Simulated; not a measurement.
Reactions of CH8B2Si (`BB[SiH2]C`).

Gas-phase electronic energies from the program, PBE0-D4/def2-TZVP geometries. CBS: MP2 limit from def2 TZ/QZ plus the TZ coupled-cluster correction, frozen cores. This one scheme is used for every species. For Ge outer-core shells are correlated without core-valence functions, which leaves a few kJ/mol of doubt a bond. Scalar relativity is left out up to krypton. Each species was taken in one conformer, which may not be the lowest. Close contacts that the SMILES don't draw, and that count in the energies: O···B 1.66 Å in `BC(O)O`; B···O 1.72 Å in `BOC(B)O`.

| reaction | HF/CBS(def2) (kJ/mol) | CCSD(T)/CBS(def2) (kJ/mol) |
| --- | --- | --- |
| `BB[SiH2]C` + `C=C(C)[SiH3]` → `C=C([SiH3])CC` + `BB[SiH3]` | 37 | 39 |
| `BB[SiH2]C` + H₂O → `C[SiH2]BO` + BH₃ | -142 | -120 |
| `BB[SiH2]C` + `CN[SiH3]` → `C[SiH2]N(C)[SiH3]` + `BB` | -75 | -66 |
| `BB[SiH2]C` + `BC(O)O` → `BOC(B)O` + `B[SiH2]C` | -134 | -107 |
| `BB[SiH2]C` + `N[SiH3]` → `BN[SiH3]` + `B[SiH2]C` | -137 | -127 |
| `BB[SiH2]C` + `O[CH2][GeH3]` → `BO[CH2][GeH3]` + `B[SiH2]C` | -150 | -136 |
| `BB[SiH2]C` + `C#CS` → `C#CSB[SiH2]C` + BH₃ | 8 | -62 |
| `BB[SiH2]C` + `c1ccccc1` → `Cc1ccccc1` + `BB[SiH3]` | 28 | 29 |
| `BB[SiH2]C` + `C=CS` → `C=CS[SiH2]C` + `BB` | -76 | -67 |
| `BB[SiH2]C` + `F[SiH2]Cl` → `C[SiH2][SiH](F)Cl` + `BB` | -4 | -1 |

Largest T1 diagnostic: 0.015, for `BB[SiH3]`.

Wall-clock times of runs on species here: PBE0-D4/def2-TZVP vibrational analysis (22 runs), 0.8 s to 4.9 min each. They ran on 2 to 4 threads of various AMD EPYC, Arm Neoverse and Intel Xeon processors (where recorded), plus one NVIDIA H100 GPU for 2 of the runs. Some shared hosts and GPUs; development build.
